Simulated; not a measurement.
Reactions of `CCB(O)OC`.

Calculated with an electronic-structure code (gas phase, PBE0-D4/def2-TZVP geometries, no zero-point term in ΔE). CCSD(T)/CBS is the MP2 limit (def2-TZVPP, def2-QZVPP) plus CCSD(T) − MP2 in def2-TZVPP, frozen cores. This one scheme is used for every species, atoms too. Functionals use def2-TZVPP. No spin–orbit coupling; open shells (•) take unrestricted orbitals. Spin–orbit coupling would lower the free atoms: a little for B, C, O. def2 core potentials past Kr. For Sb outer-core shells are correlated without core-valence functions, so the limit isn't a true one: a few kJ/mol of doubt a bond, and 10 to 20 or more in all where bonds break to atoms. Each species was taken in one conformer, which may not be the lowest.

```
                                              reaction  ωB97X-V (kcal/mol)  CCSD(T)/CBS(def2) (kcal/mol)
       `CCB(O)OC` + silanol → `COB(O)O[SiH3]` + ethane               -27.7                         -27.7
              `CCB(O)OC` + CH₃OH → `COB(O)OC` + ethane               -30.2                         -29.9
 `CCB(O)OC` + `O[SiH](F)S` → `CS[SiH](O)F` + `CCB(O)O`                -9.2                         -10.4
                `CCB(O)OC` + HCl → `COB(O)Cl` + ethane               -20.6                         -20.0
                  `CCB(O)OC` + NH₃ → `CCB(N)O` + CH₃OH                 8.5                           8.6
`CCB(O)OC` + `[OH][SbH2]` → `C[CH2][SbH][OH]` + `COBO`                 4.1                           1.8
                  `CCB(O)OC` → B• + 3 C• + 9 H• + 2 O•              1466.9                        1465.4
                           `CCB(O)OC` → `CCBO` + `C=O`                59.5                          58.7
```

Largest T1 diagnostic: 0.015, for `C=O`.

Wall times of runs on species here (2 to 15 atoms): PBE0-D4/def2-TZVPP single point (18 runs), 0.2 to 5.5 s each on 2 to 4 threads, plus one NVIDIA H100 GPU for 2 of the runs; PBE0-D4/def2-TZVP vibrational analysis (13 runs), 1.5 s to 4.5 min each on 2 to 4 threads. They ran on various AMD EPYC, Arm Neoverse and Intel Xeon processors (where recorded). Some hosts and some GPUs were shared, so the times are rough. The program was a development build.
